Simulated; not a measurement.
## Interaction energy ladder

The pair of C₂H₄ (SMILES C=C, atoms 1–6) and SiH₃F (SMILES [SiH3]F, atoms 7–11), both closed shells, in one local arrangement (a lower one may exist), relaxed at PBE0-D4/def2-TZVP:

```xyz
11
angstrom
C -0.2237 -0.8587 -1.5152
C -0.1993 0.4540 -1.6849
H -1.0126 -1.3409 -0.9480
H 0.5408 -1.5025 -1.9374
H 0.5864 0.9409 -2.2530
H -0.9675 1.0930 -1.2628
Si 0.2966 0.2426 1.9221
F -1.2549 0.2091 1.5227
H 0.9192 -1.0442 1.5369
H 0.3685 0.4296 3.3922
H 0.9464 1.3771 1.2274
```

Basis: def2-TZVPPD, with def2-QZVPPD for the basis limit; cores frozen in the correlated methods. B3LYP uses VWN-RPA correlation. Extrapolation: Hartree–Fock as exp(−7.88 √X), correlation as X^−2.97. Interaction energies count from these two fragments, frozen as in the pair, with the counterpoise correction; negative means bound.

Q: What is the interaction energy by CCSD(T) at an estimated basis limit (MP2 extrapolated from triple and quadruple zeta, plus CCSD(T) − MP2 in triple zeta)? (Judge from chemistry; the value comes from the calculation.)

A: The calculation gives: -7.6 kJ/mol. Hartree–Fock alone gives 2.4 kJ/mol at the basis limit, so without correlation the pair would not bind at this distance. It counts from the two fragments frozen as in the pair.

The same quantity by other methods in triple zeta, and each one's difference from that estimate:
| method | E_int (kJ/mol) | difference |
| --- | --- | --- |
| PBE-D4 | -9.0 | -1.4 |
| revPBE-D4 | -8.5 | -0.9 |
| BLYP-D4 | -7.9 | -0.2 |
| r2SCAN-D4 | -8.7 | -1.1 |
| B97M-V | -8.1 | -0.5 |
| PBE0-D4 | -8.8 | -1.2 |
| B3LYP-D4 | -8.5 | -0.9 |
| HSE06-D4 | -8.7 | -1.1 |
| wB97X-V | -8.2 | -0.5 |
| wB97M-V | -8.4 | -0.7 |
| B2PLYP | -2.2 | 5.4 |
| HF | 2.4 | 10.0 |
| MP2 | -6.8 | 0.9 |
| CCSD | -5.2 | 2.4 |
| CCSD(T) | -6.5 | 1.1 |
Differences are method less estimate.

Basis-set superposition shift (counterpoise-corrected less uncorrected): CCSD(T) 2.2; MP2 2.2; HF 0.4; PBE0-D4 0.4; wB97M-V 0.5 kJ/mol.

No T1 diagnostic of these runs exceeds 0.012.

For scale, one of the runs: CCSD(T)/def2-TZVPPD, 281 basis functions, launched by `dft run in.yaml --threads 4 --pin off --events-out ev --progress --plain --max-ram 9574MiB`. Time: 52 s of wall clock on 4 CPU threads of an Intel Xeon 6975P-C; the host was shared. Peak host memory: 8.4 GiB.
